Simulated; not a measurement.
Reaction (redistribution): `[F][W](=[S])(=[S])[Cl]` + `F[SiH2]C[SiH2]Cl` → `[S]=[W](=[S])([Cl])[Cl]` + `F[SiH2]C[SiH2]F`

Isolated molecules relaxed with PBE0-D4/def2-TZVP; ΔE leaves out vibrations. CBS: MP2 limit from def2 TZ/QZ plus the TZ coupled-cluster correction, frozen cores. DFT in def2-TZVPP. Elements past krypton have def2 core potentials. For W outer-core shells are correlated without core-valence functions, which leaves a few kJ/mol of doubt a bond. Each species was taken in one conformer, which may not be the lowest.

```csv
level,ΔE (kJ/mol)
PBE0-D4,-40.3
CCSD(T)/def2-SVP,-42.3
```

Q: What does CCSD(T)/CBS give? (Best estimate.)

A: The calculation gave: -52.5 kJ/mol. The listed levels differ from it by 12.2, 10.2 kJ/mol.

Q: What do rigid-rotor, harmonic-oscillator terms from PBE0-D4/def2-TZVP frequencies (298.15 K, 1 bar) make of the CCSD(T)/CBS value? (Estimate.)

A: the program gave: ΔZPE = +0.6 kJ/mol, ΔH = -51.6 kJ/mol, ΔS = -11 J/(mol·K), ΔG = -48.2 kJ/mol. Modes under 50 cm⁻¹ make the entropy rough.

Largest T1 diagnostic among the species: 0.022, so the coupled-cluster value is less sure than usual.

From r2SCAN to r2SCAN0 (25 % exact exchange), in def2-TZVPP and without D4, ΔE moves by −4.9 kJ/mol. Leaving LDA and LC-ωPBE aside and taking each functional with its dispersion term where it has one, the values, not all of them listed here, spread over 21.1 kJ/mol, from PBE-QIDH to revPBE-D4. LDA lies −5.7 kJ/mol from PBE without D4.

Wall times of runs on species here (5 to 11 atoms): revPBE-D4/def2-TZVPP single point (4 runs), 1.5 to 2.4 s each; LC-wPBE/def2-TZVPP single point (3 runs), 2 to 3.5 s each; PBE0-D4/def2-TZVP relaxation (4 runs), 13 to 24 s each; CCSD(T)/def2-TZVPP single point (4 runs), 1.7 to 2.9 min each. They ran on 4 threads of various AMD EPYC, Arm Neoverse and Intel Xeon processors. The hosts were shared, so the times are rough. The program was a development build.
